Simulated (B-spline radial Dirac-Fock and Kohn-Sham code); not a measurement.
**Characteristic X-ray lines: Rf³²⁺**

System: the Rf³²⁺ ion in the configuration [Xe] 4f14 5d4 (predicted ground configuration).

Input of the calculation (task.json; shells as n, l, electrons):

```json
{"items": [{
  "Z": 104,
  "q": 32,
  "cfg": [[1, 0, 2], [2, 0, 2], [2, 1, 6], [3, 0, 2], [3, 1, 6], [3, 2, 10], [4, 0, 2], [4, 1, 6], [4, 2, 10], [4, 3, 14], [5, 0, 2], [5, 1, 6], [5, 2, 4]],
  "A": 267,
  "rrms": 5.9532,
  "do": ["binding"]
}]}
```

Launch: `python xray_run.py task.json out`

These are calculated numbers from a B-spline atomic structure program; the model is multi-electron Dirac-Fock with separately optimised hole states, Breit and Lamb-shift corrections added in first order. A line energy is the difference of two single-hole energies; the list is a selection of electric-dipole transitions between resolved j subshells. No correlation.

```tsv
line	energy (eV)	wavelength (Å)
K-O3	156618.6	0.079163
K-O2	156469.3	0.079239
K-N3	155269.7	0.079851
K-N2	154788.4	0.080099
K-M3	150781.7	0.082228
K-M2	149077.5	0.083168
K-L3	133927.9	0.092575
K-L2	126826.3	0.097759
L1-O3	30796.3	0.40259
L1-O2	30647.0	0.40456
L2-O1	29542.2	0.41968
L1-N3	29447.3	0.42104
L1-N2	28966.1	0.42803
L2-N4	28780.0	0.43080
L2-N1	27745.7	0.44686
L1-M3	24959.4	0.49674
L2-M4	24655.0	0.50288
L1-M2	23255.2	0.53315
L3-O1	22440.7	0.55250
L2-M1	21791.5	0.56896
L3-N5	21762.6	0.56971
L3-N4	21678.5	0.57192
L3-N1	20644.1	0.60058
L3-M5	17866.9	0.69393
L3-M4	17553.4	0.70632
L3-M1	14689.9	0.84401
M1-O3	8000.9	1.5496
M1-O2	7851.6	1.5791
M2-O1	7291.0	1.7005
M1-N3	6651.9	1.8639
```
